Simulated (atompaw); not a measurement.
# LDA (PW92) PAW (atompaw) dataset for einsteinium (Es), scalar-relativistic all-electron reference.

- Element: einsteinium
- Generator: atompaw 4.2.0.5
- Type: PAW
- Functional: LDA (PW92)
- Relativity: scalar-relativistic
- Frozen core: [Xe] 4f14 5d10 6s2
- Valence charge: 19
- Reference configuration: 5f11 6p6 6d0 7s0 7p0 (charge +2)
- Partial waves: 7s (bound, empty): rc 3.00 bohr; 7s channel at -0.8 Ry: rc 3.00 bohr; 6p (bound): rc 2.20 bohr; 7p (bound, empty): rc 3.00 bohr; 6d (bound, empty): rc 3.00 bohr; 6d channel at 3.1 Ry: rc 2.40 bohr; 5f (bound): rc 1.65 bohr; 5f channel at -0.95 Ry: rc 1.65 bohr
- Local potential: bessel scheme, radius 2.60 bohr
- Core correction: smooth core density matched at 2.30 bohr
- Augmentation charge: sinc compensation charge, radius 2.35 bohr; PAW radius 3.00 bohr; waves and projectors: custom polynom2 7 10 vanderbiltortho

* Cutoffs needed: 300 Ry and over 300 Ry (the cutoffs (Ry, on a coarse ladder) from which the occupation-weighted sum of valence levels, in a spherical-Bessel basis at the reference potential, stays within 10 and 1 mRy of its value at 400 Ry)
* Ghost test: no extra level below or beside the all-electron valence levels (s, p, d, f tested) (spherical-Bessel basis up to 400 Ry, 20 bohr box)
* Lowest eigenvalue of the overlap operator: 0.45 (s channel)
* Overlap eigenvalues printed by atompaw (projector basis): 0.297, 0.543, 1.26, 3.77, 50.4, 146, 432, 768
* Share of each valence orbital outside the PAW sphere: 7s 54 %, 6p 2 %, 7p 84 %, 6d 30 %, 5f 1 %

Run time: the atompaw run behind this took 16 s of wall time on one thread (processor not recorded).
